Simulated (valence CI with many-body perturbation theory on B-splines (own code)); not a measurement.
Results of a calculation; reference values are marked as such.
# Hyperfine factors and g values of Cn106+

Level of theory: configuration interaction combined with many-body perturbation theory (CI+MBPT): four valence electrons over a frozen Dirac-Fock core [He], radial functions for each j: 11 s, 11 p, 9 d, 7 f, 5 g, 2 h, 1 i, with the one-electron correlation potential Σ1, the two-electron term Σ2, the three-electron term Σ3, Breit, model QED; selected CI, second order for the rest (own B-spline code, finite nucleus).

No measured spectrum was set against this ion. As an estimate, large intervals hold to a few tenths of a per cent, small ones and those within an open d or f shell to about a per cent. Among the levels kept, up to 270 cm⁻¹ of a level comes from second order outside the variational space, and about a tenth of that is noise between levels of different J, which matters for small intervals. The start configuration was taken from a lighter ion of the sequence.

A/g_I is the dipole constant over the nuclear g factor μ/I (μ in nuclear magnetons, uniformly magnetised nucleus), B/Q the quadrupole constant per barn. Both hold the static response of the core; the bare values leave it out. Large factors of s and p1/2 electrons are usually good to 5 to 10 %; those of open d and f shells near neutrality can be off by tens of per cent, and small factors of p3/2, d and f electrons come from cancelling terms and can be off by a factor of two or in sign, in half-filled shells by more. B is blank for J = 1/2, where it vanishes, and for nearly pure S terms. Energies count from the lowest level. Levels with J = 0 are left out.

Levels are named by their leading jj configuration (3d3/2^4 stands for four electrons in 3d with j = 3/2), which in mixed levels can hold well under half, so a name can repeat and another be missing. Letters in brackets count levels of one name in rising energy.

```csv
Level,E (× 10³ cm⁻¹),g,A/g_I (MHz),A/g_I bare,B/Q (MHz/b),B/Q bare
(2s^2 2p1/2 2p3/2) J=1,90506,1.428,-2.30e+07,-2.29e+07,3730000,3730000
(2s^2 2p1/2 2p3/2) J=2,90575,1.067,2.97e+07,2.97e+07,7320000,7330000
(2s 2p1/2^2 2p3/2) J=2,94880,1.408,6.74e+07,6.68e+07,7360000,7360000
(2s 2p1/2^2 2p3/2) J=1,96224,1.088,-6.08e+07,-6.00e+07,3900000,3910000
(2s^2 2p3/2^2) J=2,182160,1.245,3400000,3460000,141000,141000
(2s 2p1/2 2p3/2^2) J=2 [a],185270,1.501,4.23e+07,4.19e+07,446000,446000
(2s 2p1/2 2p3/2^2) J=3,185560,1.229,6.39e+07,6.35e+07,-6910,-6970
(2s 2p1/2 2p3/2^2) J=2 [b],187120,0.984,-5370000,-4990000,-306000,-307000
(2s 2p1/2 2p3/2^2) J=1 [a],187150,1.264,-6.41e+07,-6.34e+07,-2810000,-2810000
(2s 2p1/2 2p3/2^2) J=1 [b],187180,1.203,1.62e+08,1.60e+08,2440000,2440000
(2p1/2^2 2p3/2^2) J=2,191770,1.248,3200000,3370000,136000,136000
(2s^2 2p1/2 3s) J=1,246160,1.235,9.23e+07,9.19e+07,-31600,-31600
(2s^2 2p1/2 3p1/2) J=1,247280,0.566,7.16e+07,7.15e+07,-7590,-7600
(2s 2p1/2^2 3s) J=1,250300,1.913,1.68e+08,1.66e+08,5570,5570
(2s 2p1/2^2 3p1/2) J=1,251610,1.244,1.47e+08,1.46e+08,-10600,-10600
(2s^2 2p1/2 3p3/2) J=2,274420,1.103,2.81e+07,2.81e+07,2500000,2500000
(2s^2 2p1/2 3p3/2) J=1,274460,1.488,-2.59e+07,-2.59e+07,1260000,1260000
(2s^2 2p1/2 3d3/2) J=2,275300,0.701,2.78e+07,2.78e+07,485000,487000
(2s^2 2p1/2 3d3/2) J=1,275510,0.820,-2.66e+07,-2.66e+07,243000,244000
(2s 2p3/2^3) J=2,277980,1.395,6.81e+07,6.76e+07,-7560000,-7570000
(2s 2p1/2^2 3p3/2) J=2,278590,1.441,6.57e+07,6.51e+07,2490000,2490000
(2s 2p1/2^2 3p3/2) J=1,278730,1.148,-6.38e+07,-6.31e+07,1270000,1270000
(2s 2p3/2^3) J=1,279330,1.096,-6.15e+07,-6.07e+07,-3570000,-3570000
(2s 2p1/2^2 3d3/2) J=1,279500,0.481,-6.45e+07,-6.39e+07,235000,236000
(2s 2p1/2^2 3d3/2) J=2,279500,1.044,6.56e+07,6.50e+07,466000,467000
(2s^2 2p1/2 3d5/2) J=3,280840,1.058,1.84e+07,1.84e+07,430000,431000
(2s^2 2p1/2 3d5/2) J=2,280840,1.272,-1.77e+07,-1.77e+07,366000,367000
(2p1/2 2p3/2^3) J=1,283040,1.428,-2.34e+07,-2.31e+07,-3730000,-3740000
(2p1/2 2p3/2^3) J=2,283100,1.065,2.98e+07,2.99e+07,-7610000,-7620000
(2s 2p1/2^2 3d5/2) J=3,284890,1.284,4.37e+07,4.33e+07,426000,427000
(2s 2p1/2^2 3d5/2) J=2,285090,1.043,-4.32e+07,-4.28e+07,341000,343000
```

Time and hardware: the run behind this took 3 min on one thread of Arm Neoverse V1. The host was shared with other jobs.
